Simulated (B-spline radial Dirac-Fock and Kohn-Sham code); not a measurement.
X-ray scattering factor of Tb⁷⁺

System: terbium as Tb⁷⁺, configuration [Kr] 4d10 4f7 5s2 5p3.

Model: Dirac-Fock densities. Program: a radial finite-basis atomic code. f₀ is the Fourier transform of the spherical electron density, S the Waller-Hartree incoherent function, and s = sin θ/λ. The electron scattering factor follows from the Mott-Bethe formula f_e = 0.023934 Å⁻¹·(Z − f₀)/s².

```
s (Å⁻¹)      f₀       S  f_e (Å)
      0  58.000   0.000        –
   0.08  56.953   1.069   30.094
    0.1  56.385   1.627   20.620
   0.12  55.710   2.271   15.441
   0.14  54.939   2.983   12.285
   0.17  53.629   4.138    9.417
   0.21  51.657   5.761    7.242
   0.25  49.517   7.391    5.929
    0.3  46.737   9.353    4.857
   0.36  43.423  11.542    3.985
   0.44  39.276  14.186    3.180
   0.53  35.136  16.863    2.545
   0.64  30.830  19.821    1.997
   0.78  26.385  23.206    1.519
   0.94  22.507  26.664    1.151
   1.14  19.125  30.513    0.845
   1.37  16.574  34.298    0.618
   1.66  14.263  38.011    0.441
   2.01  11.825  41.251    0.315
   2.43   9.239  44.099    0.226
   2.93   7.023  46.669    0.162
   3.54   5.533  49.035    0.114
   4.28   4.623  51.144    0.079
```

f₀ starts at the number of electrons, 58, and has fallen to half at s ≈ 0.70 Å⁻¹. The sum of ⟨r²⟩ over the electrons is 22.73 bohr². For an ion f_e diverges as s goes to zero, because of the net charge.

Values without a named source are computed, but for edge energies of neutral atoms, which are taken from tables.
